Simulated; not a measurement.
Reaction (redistribution): `FC[SiH2][ZnH]` + `BCC(B)C` → `B[CH](C)[ZnH]` + `BC[SiH2]CF`

Computed with an electronic-structure code on PBE0-D4/def2-TZVP structures; ΔE is electronic, products minus reactants. CBS: MP2 limit from def2 TZ/QZ plus the TZ coupled-cluster correction, frozen cores. Functionals use def2-TZVPP. B3LYP here is the variant with VWN-RPA as its local correlation; programs differ in this. Scalar relativity is left out up to krypton. One conformer a species, not always the lowest.

Problem. Is it downhill or uphill in electronic energy at CCSD(T)/CBS, and by how much? (An estimate is asked.)

Solution. The calculation gave: Downhill: ΔE = -55.9 kJ/mol.

Problem. What do these levels give: PBE-D4, PBE0-D4, PBE, B3LYP, MP2/def2-TZVPP, SCS-MP2/def2-QZVPP? (Best estimate.)

Solution. The program gave: PBE-D4 -38.7, PBE0-D4 -40.8, PBE -40.4, B3LYP -63.9, MP2/def2-TZVPP -56.6, SCS-MP2/def2-QZVPP -63.1 kJ/mol.

Largest T1 diagnostic among the species: 0.014.

In def2-TZVPP, CCSD(T) changes the Hartree–Fock value by +24.8 kJ/mol (the triples alone add +3.4 kJ/mol) and MP2 changes it by +27.0 kJ/mol.

Wall-clock times of runs on species here (9 to 15 atoms): PBE-D4/def2-TZVPP single point (4 runs), 2 to 2.8 s each; CCSD(T)/def2-TZVPP single point (2 runs), 3.5 to 5.7 min each. They ran on 4 threads of Arm Neoverse V2 or Intel Xeon Platinum 8488C. The hosts were shared, so the times are rough. The program was a development build.
